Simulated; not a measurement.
A set of 12 reactions (ligand exchange), with CCSD(T)/CBS values in kJ/mol:

| reaction | ΔE |
| --- | --- |
| `C[SiH2][SiH2]N` + H₂Se → `C[SiH2][SiH2][SeH]` + NH₃ | -32.0 |
| `B[As](N)[GaH2]` + `C=CNC` → `BN(C)C=C` + `N[AsH][GaH2]` | -99.9 |
| `C[NH][AlH][SiH3]` + `[OH][In]([F])[SH]` → `[F][In]([SH])[O][SiH3]` + `C[NH][AlH2]` | -91.4 |
| `C[S][Mg][Br]` + NH₃ → `[NH2][Mg][Br]` + CH₃SH | 56.8 |
| `O[C](=S)[GaH][F]` + `CSS` → `CS[S][GaH][F]` + `OC=S` | -66.4 |
| `SB[CH2][GaH2]` + `O[SiH3]` → `[SiH3]OBS` + `[CH3][GaH2]` | -77.8 |
| `CNC(=O)[SiH3]` + `OB(O)F` → `OB(F)O[SiH3]` + `CNC=O` | -104.1 |
| `N[SiH]([SiH3])[InH2]` + `CC(=N)[SiH3]` → `C/C([SiH3])=N\[SiH3]` + `N[SiH2][InH2]` | -22.7 |
| `O[SiH](F)CF` + NH₃ → `N[SiH](O)F` + `CF` | -90.4 |
| `[NH]=[Nb]([F])([F])[Cl]` + NH₃ → `[NH]=[Nb]([NH2])([F])[F]` + HCl | 64.9 |
| `C[Si](C)(C)[AlH2]` + `[AlH2][SH]` → `[AlH2][S][AlH2]` + `C[SiH](C)C` | -140.3 |
| `C[O][SnH2][SH]` + CH₃SH → `C[O][SnH2][S]C` + H₂S | 5.7 |

Gas-phase electronic energies from the program, PBE0-D4/def2-TZVP geometries. CCSD(T)/CBS is the MP2 limit (def2-TZVPP, def2-QZVPP) plus CCSD(T) − MP2 in def2-TZVPP, frozen cores. This one scheme is used for every species. Functionals use def2-TZVPP. B3LYP here is the variant with VWN-RPA as its local correlation; programs differ in this. Elements past krypton have def2 core potentials. For As, Br, Ga, In, Mg, Nb, Se, Sn outer-core shells are correlated without core-valence functions, which leaves a few kJ/mol of doubt a bond. Scalar relativity is left out up to krypton. One conformer a species, not always the lowest. Close contacts that the SMILES don't draw, and that count in the energies: Ga···S 2.64 Å in `SB[CH2][GaH2]`.

(1) Give the mean, mean absolute and largest difference (level minus CCSD(T)/CBS, kJ/mol) for: B3LYP-D4, ωB97M-V, r2SCAN, B3LYP, MP2/def2-TZVPP, SCS-MP2/def2-TZVPP, CCSD/def2-TZVPP, CCSD(T)/def2-TZVPP, HF/def2-QZVPP, MP2/def2-QZVPP, SCS-MP2/def2-QZVPP, HF/CBS(def2), MP2/CBS(def2), CCSD/CBS(def2). (An estimate is asked.)

The largest T1 diagnostic in the set is 0.020, for `[NH]=[Nb]([NH2])([F])[F]` (customary mark 0.02).

CCSD(T)/CBS is a level of theory with its own doubt, and the functionals carry their triple-zeta basis error, so these figures describe this set and don't rank the functionals.

Answers

(1) The calculation gave: 
| level | mean | mean absolute | largest |
| --- | --- | --- | --- |
| B3LYP-D4 | -1.1 | 3.6 | -15.7 |
| ωB97M-V | -1.0 | 3.0 | -6.1 |
| r2SCAN | 3.1 | 3.1 | 9.2 |
| B3LYP | -1.1 | 4.8 | -21.9 |
| MP2/def2-TZVPP | -1.9 | 3.7 | -8.9 |
| SCS-MP2/def2-TZVPP | -3.8 | 5.6 | -13.7 |
| CCSD/def2-TZVPP | -1.8 | 3.9 | -9.6 |
| CCSD(T)/def2-TZVPP | 0.2 | 1.6 | 4.4 |
| HF/def2-QZVPP | -12.6 | 17.9 | -51.6 |
| MP2/def2-QZVPP | -2.3 | 4.4 | -10.0 |
| SCS-MP2/def2-QZVPP | -4.2 | 5.9 | -14.7 |
| HF/CBS(def2) | -12.7 | 18.0 | -51.8 |
| MP2/CBS(def2) | -2.1 | 4.8 | -10.2 |
| CCSD/CBS(def2) | -2.0 | 2.6 | -7.5 |

Wall-clock times of runs on species here (2 to 16 atoms): PBE0-D4/def2-TZVPP single point (44 runs), 0.2 to 6.5 s each on 2 to 4 threads, plus one NVIDIA H100 GPU for one of the runs; B97M-V/def2-TZVPP single point (40 runs), 0.55 to 19 s each on 2 to 4 threads; wB97M-V/def2-TZVPP single point (44 runs), 0.7 to 25 s each on 2 to 4 threads, plus one NVIDIA H100 GPU for one of the runs; MP2/def2-QZVPP single point (34 runs), 4.3 to 55 s each on 2 to 4 threads, plus one NVIDIA H100 GPU for one of the runs; PBE0-D4/def2-TZVP relaxation (44 runs), 0.6 to 94 s each on 2 to 4 threads, plus one NVIDIA H100 GPU for one of the runs; PBE0-D4/def2-TZVP vibrational analysis (40 runs), 1.5 s to 5.8 min each on 2 to 4 threads. They ran on various AMD EPYC, Arm Neoverse and Intel Xeon processors (where recorded). Some hosts and some GPUs were shared with other jobs. The program was a development build.
